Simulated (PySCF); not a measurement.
A series of related molecules.

All values: B3LYP/def2-SVPD (PySCF) at GFN2-xTB geometries, gas phase, one conformer each. Core orbitals are frozen in the response; Δα² is half the sum of the squared differences of the principal polarisabilities.

(1) Rank by mean static polarisability, highest first.
A. `Cc1nnc(Cl)n1C`
B. `CC1=NN=C(C)N1C`
C. `O=Cc1n(C)c(nn1)C`

(2) Rank by polarisability anisotropy Δα, lowest first.
A. `CC1=NN=C(C#N)N1C`
B. `n1(C)c(nnc1C)C`
C. `CC1=NN=C(Cl)N1C`
D. `[CH3:1][c:2]1[n:3][n:4][c:5]([CH:6]=[O:7])[n:8]1[CH3:9]` with N4–C5–C6–O7 180°

Results:

(1) C (12.52 Å³), A (11.93 Å³), B (11.71 Å³).

(2) B (5.44 Å³), C (6.33 Å³), D (7.84 Å³), A (8.36 Å³).

All values together:

```
        SMILES               change   formula  μ (D)  HOMO (eV)  LUMO (eV)  α (Å³)  Δα (Å³)  electrons  α per electron (Å³)
  Cc1nnc(C)n1C               parent    C5H9N3   6.05      -6.58      -0.07   11.71     5.44         60                0.195
Cc1nnc(C#N)n1C   CH3 replaced by CN    C5H6N4   6.81      -7.45      -1.71   12.45     8.36         64                0.195
Cc1nnc(C=O)n1C  CH3 replaced by CHO   C5H7N3O   4.55      -7.25      -2.25   12.52     7.84         66                0.190
 Cc1nnc(Cl)n1C   CH3 replaced by Cl  C4H6ClN3   5.95      -7.01      -0.12   11.93     6.33         68                0.176
```

Conformers: `[CH3:1][c:2]1[n:3][n:4][c:5]([CH:6]=[O:7])[n:8]1[CH3:9]` with N4–C5–C6–O7 180°.

Problem. Give the shifts from the parent, `Cc1nnc(C)n1C`.

Solution. 
```tsv
SMILES	change in μ (D)	change in HOMO (eV)	change in LUMO (eV)	change in mean α (Å³)
Cc1nnc(C#N)n1C	+0.76	-0.87	-1.64	+0.74
Cc1nnc(C=O)n1C	-1.50	-0.67	-2.18	+0.81
Cc1nnc(Cl)n1C	-0.10	-0.43	-0.05	+0.22
```

Run times: 4 timed runs behind this (TDDFT B3LYP/def2-SVPD; inputs of 14 to 17 atoms) took 41 to 67 s of wall time each, on one thread of various AMD EPYC and Arm Neoverse processors (where recorded). Some hosts were shared, so the times are rough.
